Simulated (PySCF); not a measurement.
Species: C4H10FSi (doublet state).
Z-matrix (Å and degrees, GFN2-xTB geometry), rows numbered from 1:
```
F 
C   1  1.3734
C   2  1.5357  1  110.40
C   3  1.4823  2  112.52  1   -64.68
C   4  1.4586  3  122.58  2  -114.51
Si  5  1.9374  4  109.79  3    83.33
H   2  1.0957  1  106.43  3   121.10
H   2  1.0947  1  106.63  3  -121.02
H   3  1.0915  2  108.00  1   173.05
H   3  1.0978  2  106.89  1    56.59
H   4  1.0765  3  117.36  2    54.90
H   5  1.0894  4  111.02  3  -157.31
H   5  1.0907  4  111.45  3   -36.31
H   6  1.4606  5  108.46  4    53.35
H   6  1.4645  5  107.70  4   -66.67
H   6  1.4638  5  109.60  4   174.24
```

The hyperfine couplings belong to this conformer and change with its torsions.

Identity: `FCC[CH]C[SiH3]` [radical].

Method used: PySCF 2.14.0, UKS B3LYP, pcH-1 on C F H Si, non-relativistic, mean-field spin-orbit, GIAO. Isolated species at its GFN2-xTB geometry (one conformer only). Couplings are sensitive to structure, and on GFN2-xTB geometries they can be far from those on DFT ones. The SCF solution wasn't tested for stability.

The largest Mulliken spin populations are on C4 (+0.98), Si6 (+0.08), C3 (-0.08) and C5 (-0.07). C4 is the only atom above +0.15. The positive populations add up to 1.19 and the negative ones to -0.19, together 2S = 1. The angles at C4 add up to 359.2°, so it is planar; its axial dipolar tensor and the negative coupling of its proton fit spin in a p orbital normal to that plane.

(1) McConnell's relation a(H) = Q·ρ ties the coupling of a proton on a planar π carbon to the spin population of that carbon. What Q do the computed values give?

(2) How do the β-proton couplings of this frozen conformer go with θ, the angle between the C–H bond and the normal to the plane of the spin centre's three neighbours, both seen down the bond from centre to carbon?

Results:

(1) 
```tsv
H	C	ρ(C)	a(H) (G)	a/ρ (G)
H11	C4	+0.975	-21.43	-22.0
```

One proton gives one ratio, Q = -22.0 G, and no test of linearity.

(2) 
```
β H  on  centre  θ (°)  cos²θ   a (G)
 H9  C3      C4     89   0.00   +0.98
H10  C3      C4     31   0.73  +30.59
H12  C5      C4     62   0.22  +15.94
H13  C5      C4     59   0.27  +16.96
```

Fitting the Heller–McConnell form a = ρ(B0 + B2 cos²θ), with Mulliken ρ = 0.98, gives B0 = 4.7 G and B2 = 38.9 G, with a largest miss of 3.6 G.

Couplings in gauss use g_iso = 2.0026.

Hardware: one thread of an Arm Neoverse V1, no GPU, shared host with 32 logical CPUs at a one-minute load of 22. Cost: 68 s of wall time (with the writing of density and orbital grids), 0.96 GiB resident at most.
